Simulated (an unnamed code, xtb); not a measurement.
One start, two levels: C2H5Te (intended: SMILES [CH2][Te]C), flat 2D drawing taken as the geometry.

```xyz
8

C      0.0891    -1.5037     1.3886
Te    -0.9919     0.0202     0.4254
C     -0.0760     1.1698    -1.0772
H     -0.3796    -2.0919     2.1575
H      1.1117    -1.6953     1.1124
H      0.3964     1.7629    -1.8525
H     -0.9890     1.7327    -1.2029
H      0.8394     0.6053    -0.9512
```
Charge 0, spin multiplicity 2.

With GFN2-xTB as run in xtb 6.7.1 the first stationary point (minimum) lies 4.87 eV below the start; the intended bonds are there; point group C1.

Q: What does PBE0/def2-TZVP with def2 ECPs, unrestricted in the unnamed code give from the same start?

A: A different structure: the first stationary point (minimum of the loosely bound pieces) lies 3.62 eV below the start; it ends as a complex of CH2Te + CH3 (closest contact H5···H7 2.6 Å); point group C1.
Bond lengths (Å): C1–Te2 1.941, C1–H4 1.085, C1–H5 1.086, C3–H6 1.080, C3–H7 1.082, C3–H8 1.081; angles (°): Te2–C1–H4 121.7, Te2–C1–H5 121.5, H4–C1–H5 116.8, H6–C3–H7 120.1, H6–C3–H8 119.8, H7–C3–H8 120.1; closest contact between the pieces: H5···H7 2.63. The run left the plane of its flat start without a push: numerical noise or an electronic solution of lower symmetry broke it. Spin–orbit coupling is left out, which matters for heavy atoms.
GFN2-xTB: This xTB method has no spin polarisation; the multiplicity only sets the occupations.
PBE0: Another start of this set ends 1.72 eV lower at this level (the intended structure, SMILES [CH2][Te]C; Cs).
PBE0: <S²> = 0.75.
PBE0: Which piece holds the spin is not read from the run.
PBE0: Distances between the pieces and their soft modes are only loosely converged. Bonds are judged by distance (1.2 times the sum of covalent radii, 1.32 for bridging hydrogen, 1.5 where pieces are held stiffly; atoms across a flat four-ring of two O, N, S or halogen bridges, and doubly bridged s-block atoms, are not joined).
